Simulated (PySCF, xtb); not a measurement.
In(Cl)3(NH3) (Cl3H3InN), SMILES N.[Cl][In]([Cl])[Cl] (of its parts, which are bonded in the computed structure), neutral, multiplicity 1.

xtb with GFN2-xTB at its own geometry gives an orbital gap of 3.74 eV and a dipole moment of 5.45 D.

Geometry: B3LYP-D3(BJ)/def2-SVP. The structure was generated by enumeration; whether it is a known compound was not checked. The def2 effective core potentials stand for the cores of In; spin–orbit coupling is left out.

What does HF/def2-TZVP (PySCF) give? (Estimate from the structure and the level; the computed values follow.)

gap 13.54 eV (levels -12.05 and 1.49 eV), dipole 6.03 D.
